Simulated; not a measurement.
Series GaH2X: PBE0-D4/def2-TZVP single points on relaxed structures, gas phase. Core potentials for I, no spin–orbit coupling. Binding counts from free atoms in the multiplicity of their measured ground term, without zero-point energy. The structures are stationary points that may keep the symmetry of their start. Remarks come from the PBE and PBE0 runs and from stability tests at other levels; not every state was tested. HOMO above LUMO (over both spins in singlets and doublets, within one spin in higher multiplets; at PBE or PBE0), or a gap under 0.15 eV within one spin, warns that the state may not be the lowest or that an electron is smeared out.

Estimate the order by gap (eV), lowest first.
A. GaH2(CF3) (CH2F3Ga) (singlet)
B. GaH2Cl (singlet)
C. GaH2(NH2) (GaNH4) (singlet)
D. GaH2Br (singlet)
E. GaH2F (singlet)
F. GaH2I (singlet)
G. GaH2(CN) (CH2GaN) (singlet)
H. GaH2(NCS) (CH2GaNS) (singlet)
I. GaH2(vinyl) (C2H5Ga) (singlet)
J. GaH2(CCH) (C2H3Ga) (singlet)

H (4.88), F (5.44), J (5.91), D (6.12), I (6.27), A (6.43), G (6.54), B (6.60), C (6.67), E (7.35).

In full:

```
             species  atoms    state             geometry  HOMO (eV)  LUMO (eV)  gap (eV)  vertical IE (eV)  vertical triplet (eV)  binding per atom (eV)  point group (within 0.1 Å)                                                                                                                                                                     remarks
              GaH2Br      4  singlet     PBE-D4/def2-TZVP      -8.05      -1.93      6.12             10.34                   4.64                   2.27                         C2v                                                                                                                                                                           –
              GaH2Cl      4  singlet     PBE-D4/def2-TZVP      -8.45      -1.85      6.60             10.78                   4.90                   2.38                         C2v                                                                                                                                                                           –
               GaH2I      4  singlet     PBE-D4/def2-TZVP      -7.47      -2.02      5.44              9.63                   4.17                   2.12                         C2v                                                                                                                                                                           –
               GaH2F      4  singlet    PBE0-D4/def2-TZVP      -8.97      -1.62      7.35             11.54                   5.37                   2.63                         C2v                                                                                                                                                                           –
   GaH2(CN) (CH2GaN)      5  singlet     PBE-D4/def2-TZVP      -9.24      -2.70      6.54             11.48                   4.74                   3.53                         C2v                                                                                                                                                                           –
    GaH2(OH) (GaOH3)      5  singlet  r2SCAN-D4/def2-TZVP      -8.57      -1.18      7.38             11.01                   5.43                   2.81                          Cs                                                                                                                      gap within one spin near zero at PBE or PBE0 (triplet)
  GaH2(CCH) (C2H3Ga)      6  singlet     PBE-D4/def2-TZVP      -7.91      -2.00      5.91             10.07                   4.27                   3.60                         C2v                                                                                                                                                                           –
   GaH2(NH2) (GaNH4)      6  singlet  r2SCAN-D4/def2-TZVP      -7.38      -0.71      6.67              9.72                   4.89                   2.81                         C2v                                                           gap within one spin near zero at PBE or PBE0 (+1 doublet), gap within one spin near zero at PBE or PBE0 (triplet)
 GaH2(NCS) (CH2GaNS)      6  singlet     PBE0-D4/def2-SVP      -7.12      -2.24      4.88              9.18                   3.74                   3.58                         C2v                                                                                                                                                                           –
 GaH2(NCO) (CH2GaNO)      6  singlet    B3LYP-D4/def2-SVP      -8.12      -1.97      6.15             10.27                   4.63                   3.93                         C2v                                                                                                                                                                           –
      GaH2Me (CH5Ga)      7  singlet    PBE0-D4/def2-TZVP      -8.03      -1.38      6.65             10.30                   4.80                   3.08                           –  gap within one spin near zero at PBE or PBE0 (+1 doublet), HOMO above LUMO (+1 doublet), gap within one spin near zero at PBE or PBE0 (triplet), HOMO above LUMO (triplet)
 GaH2(SiH3) (GaSiH5)      7  singlet   B3LYP-D4/def2-TZVP      -7.63      -2.14      5.49              9.72                   3.53                   2.51                          Cs                                                                                                                                                                           –
 GaH2(CF3) (CH2F3Ga)      7  singlet   r2SCAN-D4/def2-SVP      -8.70      -2.27      6.43             11.01                   4.68                   3.31                           –                                gap within one spin near zero at PBE or PBE0 (+1 doublet), gap within one spin near zero at PBE or PBE0 (triplet), HOMO above LUMO (triplet)
GaH2(vinyl) (C2H5Ga)      8  singlet   B3LYP-D4/def2-TZVP      -8.02      -1.74      6.27             10.14                   3.86                   3.51                          Cs                                                                                                                   gap within one spin near zero at PBE or PBE0 (+1 doublet)
```

The gap (eV) runs from 4.88 (GaH2(NCS)) to 7.38 (GaH2(OH)). The vertical IE (eV) runs from 9.18 (GaH2(NCS)) to 11.54 (GaH2F). The vertical triplet (eV) runs from 3.53 (GaH2(SiH3)) to 5.43 (GaH2(OH)).

Timing: 56 of the runs behind this (inputs of 4 to 8 atoms) needed 0.6 to 33 s of wall time each (median 2.4 s), on 2 to 4 threads of various AMD EPYC, Arm Neoverse and Intel Xeon processors. For example: PBE0-D4/def2-TZVP single point (42 runs, 4 to 8 atoms), 0.6 to 13 s each on 2 to 4 threads; PBE-D4/def2-TZVP relaxation (5 runs, 4 to 6 atoms), 1.4 to 2.9 s each on 4 threads; PBE0-D4/def2-SVP relaxation (6 atoms), 5 s on 4 threads; B3LYP-D4/def2-SVP relaxation (6 atoms), 5.5 s on 4 threads; r2SCAN-D4/def2-TZVP relaxation (2 runs, 5 to 6 atoms), 5.5 to 10 s each on 4 threads; r2SCAN-D4/def2-SVP relaxation (7 atoms), 33 s on 4 threads. Launch command of the longest: `dft run in.yaml --threads 4 --pin off --events-out ev --progress --plain --max-ram 3916MiB`. Each time covers all that its run computed. The hosts were shared, and the program was a development build.
